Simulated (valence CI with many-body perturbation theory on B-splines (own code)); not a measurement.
**Pa²⁷⁺: magnetic and hyperfine properties of the levels**

Calculated by relativistic CI+MBPT: four valence electrons over a frozen Dirac-Fock core [Kr] 4d10 4f14, radial functions for each j: 11 s, 11 p, 10 d, 8 f, 5 g, 2 h, with the one-electron correlation potential Σ1 (screened to all orders), the two-electron term Σ2, the three-electron term Σ3, Breit, model QED; selected single and double excitations, second order for the rest, scaled by the run's own slope (own B-spline code, finite nucleus).

No measured spectrum was set against this ion. As an estimate, large intervals hold to a few tenths of a per cent, small ones and those within an open d or f shell to about a per cent. The list stops below the first excitations out of the core.

A/g_I is the dipole constant over the nuclear g factor μ/I (μ in nuclear magnetons, uniformly magnetised nucleus), B/Q the quadrupole constant per barn. Both hold the static response of the core; the bare values leave it out. Large factors of s and p1/2 electrons are usually good to 5 to 10 %; those of open d and f shells near neutrality can be off by tens of per cent, and small factors of p3/2, d and f electrons come from cancelling terms and can be off by a factor of two or in sign, in half-filled shells by more. B is blank for J = 1/2, where it vanishes, and for nearly pure S terms. Energies count from the lowest level. Levels with J = 0 are left out.

Levels are named by their leading jj configuration (3d3/2^4 stands for four electrons in 3d with j = 3/2), which in mixed levels can hold well under half, so a name can repeat and another be missing.

```tsv
Level	E (cm⁻¹)	g	A/g_I (MHz)	A/g_I bare	B/Q (MHz/b)	B/Q bare
(5s^2 5p1/2 5p3/2) J=1	494040	1.499	-61700	-60900	31200	29500
(5s^2 5p1/2 5p3/2) J=2	514500	1.178	117000	112000	54700	51700
(5s 5p1/2^2 5p3/2) J=2	1008900	1.561	309000	295000	56100	53000
(5s^2 5p3/2^2) J=2	1024700	1.318	28600	26300	7500	7130
(5s 5p1/2^2 5p3/2) J=1	1076200	1.083	-247000	-238000	40900	38800
```

Q: Take the isotope of mass number 231, with I = 3/2, μ = 1.99 μN and Q = -1.72 b. What is the hyperfine structure of (5s 5p1/2^2 5p3/2) J=1?

A: From the table A = -328000 MHz, B = -70400 MHz. Shifts from the centre of gravity in MHz: F = 1/2: 732000, F = 3/2: 398000, F = 5/2: -510000.

Cost: the run behind this took 96 s (wall time) on one thread of Arm Neoverse V2. The host was shared with other jobs.
